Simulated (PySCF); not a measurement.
Compound: C3H3FGeO2.
InChI=1S/C3H3FGeO2/c4-3-2(1-6)7-5-3/h1H,5H2

Torsions of this conformer, `[O:1]=[CH:2][C:3]1=[C:4]([F:5])[GeH2:6][O:7]1`: O1–C2–C3–C4 0°.

The closed-shell ground state was solved at several levels (PySCF, density fitting, gas phase). The structure is a single GFN2-xTB conformer in the gas phase; no vibrational or solvent corrections. Relativistic effects, spin–orbit coupling among them, are left out although an element past zinc is present.

```
                       level  basis functions  total energy (Eh)  HOMO (eV)  LUMO (eV)  gap (eV)  dipole (D)
               PBE0/pcSseg-1              158         -2442.4379      -6.90      -2.15      4.75        4.61
B3LYP/pcJ-1 (pcSseg-1 on Ge)              233         -2443.1778      -6.68      -2.35      4.33        4.57
```

Question: What might PBE0/def2-SVPD (191 basis functions) give for the same quantities?

Answer: Total energy -2442.1813 Eh, HOMO -6.99 eV, LUMO -2.27 eV, gap 4.72 eV, dipole 4.65 D.

Question: Over all these levels, which gives the widest orbital gap and which the narrowest?

Answer: PBE0/pcSseg-1 (global hybrid, 25 % exact exchange) has the widest, 4.75 eV, and B3LYP/pcJ-1 (pcSseg-1 on Ge) (global hybrid, 20 % exact exchange) the narrowest, 4.33 eV. Functional and basis both differ between the two, so the spread mixes both effects.

Question: How far do the dipole and the HOMO energy spread over the levels?

Answer: The dipole runs from 4.57 to 4.65 D (mean 4.61 D) and the HOMO from -6.99 to -6.68 eV.

Run times: 3 timed runs behind this (inputs of 10 atoms) needed 60 to 91 s of wall time each, on one thread of Intel Xeon at 2.5 GHz. Among them: PBE0/pcSseg-1 NMR shielding, 60 s; TDDFT PBE0/def2-SVPD, 79 s. The times give a sense of scale, and aren't a controlled comparison. The hosts were shared with other jobs, which can slow a run.
